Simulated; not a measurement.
Reactions of H₈OSi₃ (`O[SiH2][SiH2][SiH3]`).

Calculated with an electronic-structure code (gas phase, PBE0-D4/def2-TZVP geometries, no zero-point term in ΔE). CBS: MP2 limit from def2 TZ/QZ plus the TZ coupled-cluster correction, frozen cores. This one scheme is used for every species. DFT in def2-TZVPP. Open shells (•) are unrestricted, without spin–orbit coupling. def2 core potentials past Kr. For Ga, Ge, Te outer-core shells are correlated without core-valence functions, which leaves a few kJ/mol of doubt a bond. Scalar relativity is left out up to krypton. One conformer a species, not always the lowest. Close contacts that the SMILES don't draw, and that count in the energies: Ga···F 2.25 Å in `[F][GeH2][CH2][GaH2]`.

```json
{"reaction": "`O[SiH2][SiH2][SiH3]` + `C[NH][AlH][F]` → `[F][AlH][NH][SiH3]` + `C[SiH2][SiH2]O`", "CCSD(T)/CBS(def2) (kJ/mol)": "-128"}
{"reaction": "`O[SiH2][SiH2][SiH3]` + `C=N` → `C=N[SiH2][SiH2]O` + SiH₄", "CCSD(T)/CBS(def2) (kJ/mol)": "-25"}
{"reaction": "`O[SiH2][SiH2][SiH3]` + `OBCl` → `O[SiH2][SiH]([SiH3])Cl` + `BO`", "CCSD(T)/CBS(def2) (kJ/mol)": "7"}
{"reaction": "`O[SiH2][SiH2][SiH3]` + `C[SiH2][Te]C` → `C[Te][SiH2][SiH3]` + `C[SiH2][SiH2]O`", "CCSD(T)/CBS(def2) (kJ/mol)": "?"}
{"reaction": "`O[SiH2][SiH2][SiH3]` + `C[SiH2][GeH3]` → `[SiH3][SiH2][SiH2][SiH2][GeH3]` + CH₃OH", "CCSD(T)/CBS(def2) (kJ/mol)": "?"}
{"reaction": "`O[SiH2][SiH2][SiH3]` + `CC(=N)F` → `C/C(F)=N/[SiH3]` + `O[SiH2][SiH3]`", "CCSD(T)/CBS(def2) (kJ/mol)": "-40"}
{"reaction": "`O[SiH2][SiH2][SiH3]` + `Cl[SiH2]B1CN1` → `O[SiH2][SiH2][SiH2]Cl` + `[SiH3]B1CN1`", "CCSD(T)/CBS(def2) (kJ/mol)": "2"}
{"reaction": "`O[SiH2][SiH2][SiH3]` + `[F][GeH2][CH2][GaH2]` → `O[SiH2][GeH2][F]` + `[SiH3][SiH2][CH2][GaH2]`", "CCSD(T)/CBS(def2) (kJ/mol)": "15"}
{"reaction": "`O[SiH2][SiH2][SiH3]` → `O[SiH]([SiH3])[SiH3]`", "CCSD(T)/CBS(def2) (kJ/mol)": "8"}
{"reaction": "`O[SiH2][SiH2][SiH3]` → `[OH]`• + `[SiH2][SiH2][SiH3]`•", "CCSD(T)/CBS(def2) (kJ/mol)": "?"}
```

Q: Fill in the missing values. (An estimate is asked.)

A: The calculation gave: `O[SiH2][SiH2][SiH3]` + `C[SiH2][Te]C` → `C[Te][SiH2][SiH3]` + `C[SiH2][SiH2]O`: +6.3 kJ/mol; `O[SiH2][SiH2][SiH3]` + `C[SiH2][GeH3]` → `[SiH3][SiH2][SiH2][SiH2][GeH3]` + CH₃OH: +155.8 kJ/mol; `O[SiH2][SiH2][SiH3]` → `[OH]`• + `[SiH2][SiH2][SiH3]`•: +517.1 kJ/mol.

Largest T1 diagnostic: 0.015, for `[SiH2][SiH2][SiH3]`•.

Wall times of runs on species here (2 to 17 atoms): PBE0-D4/def2-TZVPP single point (27 runs), 0.41 to 4.9 s each on 2 to 4 threads, plus one NVIDIA H100 GPU for one of the runs; PBE0-D4/def2-TZVP relaxation (27 runs), 1.4 to 84 s each on 2 to 4 threads, plus one NVIDIA H100 GPU for one of the runs; CCSD(T)/def2-TZVPP single point (27 runs), 1 s to 5.2 min each on 2 to 4 threads, plus one NVIDIA H100 GPU for 2 of the runs; PBE0-D4/def2-TZVP vibrational analysis (21 runs), 2.7 s to 3 min each on 2 to 4 threads. They ran on various AMD EPYC, Arm Neoverse and Intel Xeon processors (where recorded). Some hosts and some GPUs were shared, so the times are rough. The program was a development build.
